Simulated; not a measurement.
Reactions of C2H7GaGe (`C=[CH][GaH][GeH3]`).

Computed with an electronic-structure code on PBE0-D4/def2-TZVP structures; ΔE is electronic, products minus reactants. CBS: MP2 limit from def2 TZ/QZ plus the TZ coupled-cluster correction, frozen cores. This one scheme is used for every species. Functionals use def2-TZVPP. def2 core potentials past Kr. For Ga, Ge, Sn outer-core shells are correlated without core-valence functions, which leaves a few kJ/mol of doubt a bond. Scalar relativity is left out up to krypton. One conformer a species, not always the lowest.

```
                                                                               reaction  r2SCAN-D4 (eV)  CCSD(T)/CBS(def2) (eV)
                   `C=[CH][GaH][GeH3]` + `CC(O)=S` → `CC(=S)[O][GeH3]` + `C=[CH][GaH2]`            0.51                    0.49
                                       `C=[CH][GaH][GeH3]` + H₂ → `C=[CH][GaH2]` + GeH₄            0.24                    0.26
                                   `C=[CH][GaH][GeH3]` + H₂ → `[GaH2][GeH3]` + ethylene           -0.16                   -0.11
                                        `C=[CH][GaH][GeH3]` → `C=[CH][GaH2]` + `[GeH2]`            2.34                    2.21
                 `C=[CH][GaH][GeH3]` + `[F][SnH3]` → `C=[CH][SnH2][F]` + `[GaH2][GeH3]`            0.17                    0.16
                             `C=[CH][GaH][GeH3]` + `BO` → `O[BH][GaH][GeH3]` + ethylene            0.18                    0.24
                         `C=[CH][GaH][GeH3]` + ethanol → `CC[O][GeH3]` + `C=[CH][GaH2]`            0.21                    0.22
`C=[CH][GaH][GeH3]` + `[CH3][Al]([OH])[F]` → `[CH3][Al]([F])[O][GeH3]` + `C=[CH][GaH2]`            0.10                    0.11
               `C=[CH][GaH][GeH3]` + acetic acid → `O=C(O)[CH2][GeH3]` + `C=[CH][GaH2]`            0.59                    0.57
                   `C=[CH][GaH][GeH3]` + `C=C(N)O` → `C=C(N)[O][GeH3]` + `C=[CH][GaH2]`            0.25                    0.22
```

Largest T1 diagnostic: 0.017, for `CC(O)=S`.

Wall-clock times of runs on species here (2 to 12 atoms): PBE0-D4/def2-TZVPP single point (21 runs), 0.05 to 17 s each; r2SCAN-D4/def2-TZVPP single point (21 runs), 0.2 to 20 s each; PBE0-D4/def2-TZVP relaxation (21 runs), 0.15 s to 2.4 min each; CCSD(T)/def2-TZVPP single point (21 runs), 0.1 s to 7.3 min each; PBE0-D4/def2-TZVP vibrational analysis (18 runs), 0.15 s to 4.2 min each. They ran on 2 to 4 threads of various AMD EPYC, Arm Neoverse and Intel Xeon processors (where recorded). Some hosts were shared, and the program was a development build.
